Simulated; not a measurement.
Reactions of `[NH2][Mg][O][SiH3]`.

Gas-phase electronic energies from the program, PBE0-D4/def2-TZVP geometries. CCSD(T)/CBS is the MP2 limit (def2-TZVPP, def2-QZVPP) plus CCSD(T) − MP2 in def2-TZVPP, frozen cores. This one scheme is used for every species. For Ge, Mg outer-core shells are correlated without core-valence functions, which leaves a few kJ/mol of doubt a bond. Scalar relativity is left out up to krypton. Each species was taken in one conformer, which may not be the lowest.

**Question.** Order these by ΔE at CCSD(T)/CBS, lowest first. (Estimate.)
A. `[NH2][Mg][O][SiH3]` + `CC[SiH2]O` → `CC[SiH2]O[SiH3]` + `[NH2][Mg][OH]`
B. `[NH2][Mg][O][SiH3]` + HCl → `[SiH3][O][Mg][Cl]` + NH₃
C. `[NH2][Mg][O][SiH3]` + `NBF` → `FBN[SiH3]` + `[NH2][Mg][OH]`
D. `[NH2][Mg][O][SiH3]` + `C[O][GeH]([F])[F]` → `C[O][Mg][NH2]` + `[F][GeH]([F])[O][SiH3]`
E. `[NH2][Mg][O][SiH3]` + `OC(O)(O)F` → `[NH2][Mg][OH]` + `OC(O)(F)O[SiH3]`
F. `[NH2][Mg][O][SiH3]` + `BN=C` → `C=NB[SiH3]` + `[NH2][Mg][OH]`

**Answer.** B (-1.47 eV), A (+0.19 eV), D (+0.31 eV), E (+0.40 eV), C (+0.86 eV), F (+1.35 eV).

Largest T1 diagnostic: 0.017, for `C=NB[SiH3]`.

Wall-clock times of runs on species here: PBE0-D4/def2-TZVP vibrational analysis (13 runs), 1.5 s to 3.7 min each. They ran on 2 to 4 threads of various AMD EPYC, Arm Neoverse and Intel Xeon processors (where recorded). Some shared hosts; development build.
